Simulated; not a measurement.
Harmonic frequencies (cm⁻¹) at PBE0-D4/def2-TZVP from the program: 193, 362, 588, 674, 884, 1174, 1312, 1879, 3225.

Which molecule is it?
A. `FC[SiH2]S`
B. `FC#CS`
C. `FC=C=S`
D. `N=CB(O)Cl`

C.

Wall-clock times of runs on species here: PBE0-D4/def2-TZVP vibrational analysis (4 runs), 33 s to 1.8 min each. They ran on 2 to 4 threads of AMD EPYC 7B13 or Arm Neoverse V2 (where recorded). Some shared hosts; development build.
